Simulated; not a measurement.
System: C4H6, charge 0, singlet. C4H6 (buta-1,2-diene, SMILES C(=C)=CC).
B3LYP-D3(BJ)/def2-TZVP minimum from the program:
```xyz
10

C      1.9066     0.3489    -0.1390
C      0.6909    -0.1159    -0.1289
C     -0.5275    -0.5733    -0.1159
C     -1.7383     0.2169     0.3000
H      2.5512     0.2669     0.7294
H      2.3203     0.8326    -1.0172
H     -0.6922    -1.6021    -0.4273
H     -2.4617     0.2753    -0.5175
H     -2.2422    -0.2626     1.1433
H     -1.4658     1.2301     0.5921
```
Charge 0, spin multiplicity 1.

Atomisation energy term by term, kcal/mol (programs: the program). Radicals and triplets start from unrestricted determinants; spin-orbit coupling is neglected. Correlated methods leave the cores frozen. Rows without X2C or -DK are non-relativistic. CBS(X,Y): correlation extrapolated as X^-3, Hartree-Fock from the larger set. A bracket is a step between two methods taken in the basis named. 'core' is core correlation in cc-pwCVTZ, 'X2C' scalar relativity in cc-pVTZ-DK, both at CCSD(T). Where a partner has so few electrons that a lower coupled-cluster level is exact, that level stands in.

```
term                                                basis  kcal/mol
-----------------------  --------------------------------  --------
Hartree-Fock                                      cc-pVQZ    749.05
CCSD correlation                     CBS(cc-pVTZ,cc-pVQZ)    231.34
(T)                                  CBS(cc-pVTZ,cc-pVQZ)     16.26
CCSDT(Q) - CCSD(T)                                cc-pVDZ      0.68
core correlation                                cc-pwCVTZ      4.65
scalar relativity                         X2C, cc-pVTZ-DK     -0.67
minus zero-point energy  B3LYP-D3(BJ)/def2-TZVP, harmonic    -52.55
sum: D0                                                       948.8
```
